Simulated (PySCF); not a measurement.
Computed properties of C₄H₂ClF, SMILES C#C/C=C(\F)Cl

C4H2ClF, SMILES C#C/C=C(\F)Cl. Geometry optimised at B3LYP-D3(BJ)/def2-SVP. The structure was generated by enumeration; whether it is a known compound was not checked. The values are those of a single conformer. All values are computed for the isolated molecule unless a solvent is named; none is compared with measurement here.

**Structure.** The optimised structure has Cs symmetry. All 18 harmonic modes at B3LYP-D3(BJ)/def2-SVP (PySCF) are real, so it is a minimum. With heavy atoms numbered as in [CH:1]#[C:2]/[CH:3]=[C:4](\[F:5])[Cl:6], the shortest bond between them is C1–C2 at 1.214 Å and the longest C4–Cl6 at 1.722 Å.

**Vibrations.** The strongest infrared lines (harmonic, unscaled, degenerate partners summed) lie at 1709 cm⁻¹ (160 km/mol, C 96 %), 1119 cm⁻¹ (99 km/mol, H 45 %, C 39 %, F 15 %), 3471 cm⁻¹ (92 km/mol, H 86 %, C 14 %). The softest mode is at 134 cm⁻¹ and the zero-point energy is 28.1 kcal/mol.

**Electronic structure.** CAM-B3LYP/def2-TZVP (PySCF) places the frontier levels at -8.35 and -0.13 eV, a gap of 8.22 eV, and gives a dipole moment of 0.93 D and a mean polarisability of 62.0 bohr³. PBE/def2-TZVP (PySCF) at the same geometry gives -6.00 and -2.09 eV, so its gap is 4.31 eV narrower. An orbital gap is neither the optical nor the fundamental gap.

**Excitations.** TDA-ωB97X/def2-SVPD (PySCF) has S1 at 5.70 eV (218 nm, f = 0.000, dark); the most intense of the 10 singlets computed lies at 7.54 eV (f = 0.57). T1 (TDA) is at 3.38 eV, 2.32 eV under S1. TDA-PBE/def2-SVPD (PySCF) puts S1 at 4.99 eV. No vertical singlet excitation falls in the visible range (under 3.1 eV).

**NMR.** GIAO shifts at B3LYP/pcSseg-1 (PySCF) (non-relativistic, atoms alike by connectivity averaged): ¹³C from 77.5 to 177.6 ppm against TMS; ¹H from 3.6 to 5.2 ppm against TMS; ¹⁹F at -60.7 ppm against CFCl3. Without spin–orbit terms, shifts of atoms bonded to Cl or Br come out too high.

**Solvation.** SMD-B3LYP/def2-SVP (PySCF) gives 1.1 kcal/mol in water, -3.7 kcal/mol in dichloromethane, -2.5 kcal/mol in benzene (1 M in both phases, gas-phase geometry); of these solvents dichloromethane holds the molecule best.
